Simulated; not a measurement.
Excited configurations of the hassium ion Hs3+: one electron is placed in a higher orbital outside [Rn] 5f14 6d4. The ground configuration is [Rn] 5f14 6d4 7s1. Method: Dirac Kohn-Sham, PBE, spin-unpolarised, spherical densities, point nucleus; open shells fill j = l - 1/2 first; computed with a radial shooting solver on a logarithmic mesh with Libxc functionals. Excitation = E - E(ground); binding = E(ion) - E, where the ion is the core of charge +4; n* = 4/sqrt(2 binding) in atomic units, and the quantum defect is n - n*.

outer orbital  excitation (eV)  binding (eV)     n*  quantum defect  eigenvalue (eV)
6f5/2                   22.652        15.015  3.808           2.192          -12.254
7p1/2                    7.816        29.852  2.700           4.300          -25.893
7d3/2                   20.727        16.941  3.585           3.415          -14.654
7f5/2                   27.893         9.775  4.719           2.281           -8.474

The Delta-SCF ionisation energy is 37.668 eV (NIST Atomic Spectra Database: 37.7 eV, semi-empirical). Self-interaction in the functional shifts the binding energies and quantum defects, so they are the method's values and not measured ones. Spin polarisation and multiplet splitting are left out, so open shells lie too high by an amount that depends on their filling.

Beside tabulated values, note that spin-unpolarised runs miss the spin-polarisation part of the exchange energy of open shells.

Run times: 6 timed runs behind this took 0.22 to 0.23 s of wall time each (median 0.22 s), on one thread (processor not recorded).
